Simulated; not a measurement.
All-electron atom: the ruthenium ion Ru3+ in [Kr] 4d5.

All-electron calculation, Dirac Kohn-Sham, PBE, spin-unpolarised, spherical densities, point nucleus; open shells fill j = l - 1/2 first. Program: a radial shooting solver on a logarithmic mesh with Libxc functionals.

Energy parts (hartree):
total: -4529.50884
kinetic: 4713.79141
electron-nucleus: -10905.44424
Hartree: 1794.74186
exchange-correlation: -132.59787

Orbitals (lengths in bohr, moments of r in powers of bohr; r(90%) holds 90 % of the orbital's charge):
orbital  occ.  eigenvalue (hartree)  r(90%)      <r^4>   <1/r>
1s1/2       2             -807.0689  0.0599  5.909e-06   45.88
2s1/2       2             -117.1318   0.225   0.001074   10.49
2p1/2       2             -108.3267   0.202  0.0007079   10.47
2p3/2       4             -103.5155   0.209  0.0008016   9.920
3s1/2       2             -21.69749   0.594    0.05309   3.625
3p1/2       2             -18.28255   0.597    0.05393   3.527
3p3/2       4             -17.46595   0.613    0.05969   3.394
3d3/2       4             -11.42434   0.608    0.05839   3.217
3d5/2       6             -11.26522   0.613    0.06032   3.182
4s1/2       2              -4.07543    1.47      2.000   1.360
4p1/2       2              -3.04905    1.61      2.863   1.244
4p3/2       4              -2.92089    1.65      3.171   1.205
4d3/2       4              -1.37837    2.22      10.34  0.9228
4d5/2       1              -1.36315    2.24      10.70  0.9138

The highest occupied level is 4d5/2 at -37.093 eV. The density falls to 0.001 e/bohr^3 at r = 3.22 bohr. Summed over all electrons, <r^2> = 26.31 bohr^2, which gives a Langevin (diamagnetic) susceptibility term of -20.8 x 10^-6 cm^3/mol.

Cost: the run behind this needed 0.13 s (wall time) on one thread (processor not recorded).
